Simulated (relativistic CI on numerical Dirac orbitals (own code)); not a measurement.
**Inner-shell lines of Pd²⁵⁺**

These numbers are calculated, not measured: Dirac-Coulomb-Breit CI, orbitals from a KLI potential per configuration, QED by a radiative potential, unscaled Slater integrals (own radial code, finite nucleus).

Configurations in the expansion (outside the closed core 1s2 2p6 3s2 3p6): 2s2 3d3, 2s 3d3 4p. Levels of other configurations are missing.

The table holds the strongest lines. The upper levels have an inner-shell vacancy. Auger decay, open to those above the ionisation limit, is not computed, and radiative decays to configurations outside the model are missing too. Absolute energies can be off by a few tenths of a per cent, so close lines can change order. LS names give the leading component, which can be well under half, for lower levels too. Brackets number the levels in order of energy.

| λ (Å) | Upper | Lower | A (s⁻¹) | gA (s⁻¹) |
| --- | --- | --- | --- | --- |
| 3.14619 | 2s 3d3 4p 4G°_11/2 [29] | 2s2 3d3 4F_9/2 [4] | 6.67e+12 | 8.00e+13 |
| 3.14304 | 2s 3d3 4p 4H°_13/2 [74] | 2s2 3d3 2H_11/2 [12] | 6.40e+12 | 8.96e+13 |
| 3.13661 | 2s 3d3 4p 4G°_9/2 [56] | 2s2 3d3 4F_7/2 [3] | 8.93e+12 | 8.93e+13 |
| 3.13599 | 2s 3d3 4p 4G°_11/2 [67] | 2s2 3d3 4F_9/2 [4] | 7.59e+12 | 9.11e+13 |
| 3.13584 | 2s 3d3 4p 4G°_5/2 [39] | 2s2 3d3 4F_3/2 [1] | 1.14e+13 | 6.86e+13 |
| 3.13572 | 2s 3d3 4p 4F°_9/2 [69] | 2s2 3d3 4F_9/2 [4] | 9.34e+12 | 9.34e+13 |
| 3.13461 | 2s 3d3 4p 2I°_11/2 [129] | 2s2 3d3 2H_11/2 [12] | 5.83e+12 | 7.00e+13 |
| 3.13424 | 2s 3d3 4p 2H°_11/2 [104] | 2s2 3d3 2H_9/2 [8] | 8.89e+12 | 1.07e+14 |
| 3.13417 | 2s 3d3 4p 2H°_9/2 [100] | 2s2 3d3 2G_7/2 [7] | 8.50e+12 | 8.50e+13 |
| 3.13353 | 2s 3d3 4p 2H°_11/2 [139] | 2s2 3d3 2H_11/2 [12] | 8.39e+12 | 1.01e+14 |
| 3.13289 | 2s 3d3 4p 2G°_9/2 [116] | 2s2 3d3 2H_9/2 [8] | 8.95e+12 | 8.95e+13 |
| 3.13231 | 2s 3d3 4p 2G°_9/2 [182] | 2s2 3d3 2F_7/2 [17] | 9.96e+12 | 9.96e+13 |
| 3.13228 | 2s 3d3 4p 2G°_7/2 [181] | 2s2 3d3 2F_5/2 [16] | 8.71e+12 | 6.97e+13 |
| 3.13208 | 2s 3d3 4p 2F°_5/2 [184] | 2s2 3d3 2F_5/2 [16] | 1.19e+13 | 7.12e+13 |
| 3.13207 | 2s 3d3 4p 2F°_7/2 [186] | 2s2 3d3 2F_7/2 [17] | 1.05e+13 | 8.37e+13 |
| 3.13181 | 2s 3d3 4p 2I°_13/2 [152] | 2s2 3d3 2H_11/2 [12] | 9.15e+12 | 1.28e+14 |
| 3.13109 | 2s 3d3 4p 2F°_7/2 [225] | 2s2 3d3 2D_5/2 [19] | 1.32e+13 | 1.05e+14 |
| 3.13056 | 2s 3d3 4p 2F°_5/2 [226] | 2s2 3d3 2D_3/2 [18] | 1.62e+13 | 9.73e+13 |
| 3.12698 | 2s 3d3 4p 2H°_11/2 [195] | 2s2 3d3 2G_9/2 [14] | 7.36e+12 | 8.83e+13 |
| 3.12554 | 2s 3d3 4p 2I°_13/2 [190] | 2s2 3d3 2H_11/2 [12] | 6.81e+12 | 9.54e+13 |

The run behind this needed 0.69 s on one thread (processor not recorded).
